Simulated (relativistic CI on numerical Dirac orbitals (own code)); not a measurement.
Radial Dirac CI calculation of Pt59+.

Command:

```sh
python run_levels.py task.json out
```

Input:

```
atom Pt  Z=78  charge=59  electrons=19
nucleus A=195  rms_radius_fm=5.4270
hamiltonian dirac-coulomb  breit=on  qed=on  c_scale=1
orbitals kli  potential=per-configuration
slater_scale 1
correlation none
mixing on
grid step=0.0125 r_max=2.3
scf mixing=0.4 start=green max_iterations=150 tolerance=2e-08 node_fill=0
configurations
  [Ar] 3d
  [Ne] 3s2 3p5 3d2
  [Ne] 3s2 3p4 3d3
end
```

Output:

```
SCF 1: [Ar] 3d
 iter      energy (Ha)   residual   last orbital (Ha)
    1    -14748.256769   5.75e+00   -293.93120
    2    -14791.748410   3.38e+00   -261.96949
    3    -14814.357623   8.08e-02   -220.89545
    4    -14814.368578   1.83e-02   -221.18559
    5    -14814.369418   4.36e-04   -220.90375
    6    -14814.369459   8.92e-05   -220.90183
    7    -14814.369468   2.08e-06   -220.90116
    8    -14814.369468   4.41e-08   -220.90113
    9    -14814.369468   6.13e-09   -220.90113
SCF 2: [Ne] 3s2 3p5 3d2
 iter      energy (Ha)   residual   last orbital (Ha)
    1    -14728.397928   5.78e+00   -293.93120
    2    -14772.836987   3.40e+00   -261.71662
    3    -14795.897200   8.43e-02   -220.38661
    4    -14795.907687   3.02e-02   -220.75096
    5    -14795.912057   2.78e-04   -220.40224
    6    -14795.912079   7.07e-05   -220.40099
    7    -14795.912086   2.61e-06   -220.40054
    8    -14795.912086   2.69e-08   -220.40050
    9    -14795.912086   7.94e-09   -220.40050
SCF 3: [Ne] 3s2 3p4 3d3
 iter      energy (Ha)   residual   last orbital (Ha)
    1    -14708.132214   5.81e+00   -293.93120
    2    -14753.568025   3.41e+00   -261.46387
    3    -14777.098427   8.78e-02   -219.88243
    4    -14777.110758   3.69e-02   -220.29367
    5    -14777.116874   1.90e-04   -219.90063
    6    -14777.116861   1.03e-05   -219.90330
    7    -14777.116861   3.32e-06   -219.90344
    8    -14777.116861   2.44e-08   -219.90339
    9    -14777.116861   9.28e-09   -219.90339
orbital energies (Ha): 2s -666.0575  2p1/2 -646.7844  2p3/2 -582.3080  3s -259.3380  3p1/2 -251.7729  3p3/2 -235.3115  3d3/2 -224.7146  3d5/2 -220.9011
configuration averages (Ha): Dirac-Coulomb, Breit, QED
  3p6 3d                      -14814.369468   18.169542   14.085855
  3p5 3d2                     -14795.912086   17.980852   14.056315
  3p4 3d3                     -14777.116861   17.799839   14.026829
levels: no., configuration, term, J, E (cm-1), weight
   1 3p6 3d                 2D   3/2              0.0  0.99
   2 3p6 3d                 2D   5/2         800860.6  0.99
   3 3p5 3d2                4D*  3/2        2252371.7  0.38
   4 3p5 3d2                4D*  1/2        2273809.6  0.81
   5 3p5 3d2                4F*  5/2        2314020.5  0.33
   6 3p5 3d2                2G*  7/2        2333618.5  0.35
   7 3p5 3d2                2P*  3/2        2537848.7  0.32
   8 3p5 3d2                4D*  5/2        2999128.9  0.50
   9 3p5 3d2                4G*  9/2        3037184.5  0.70
  10 3p5 3d2                4F*  7/2        3066119.9  0.48
  11 3p5 3d2                4D*  3/2        3101512.6  0.47
  12 3p5 3d2                4P*  5/2        3117961.9  0.42
  13 3p5 3d2                2H*  11/2       3132384.8  0.70
  14 3p5 3d2                2G*  7/2        3145227.4  0.42
lowest total energy -14784.611484 Ha
end: converged
```

Against the reference input this run has: node fill of the KLI weights 0. The reference run ends at -14784.620289 Ha with Breit and QED terms.

Run time about 0.11 s of CPU on one thread of Neoverse-V2 (shared host).
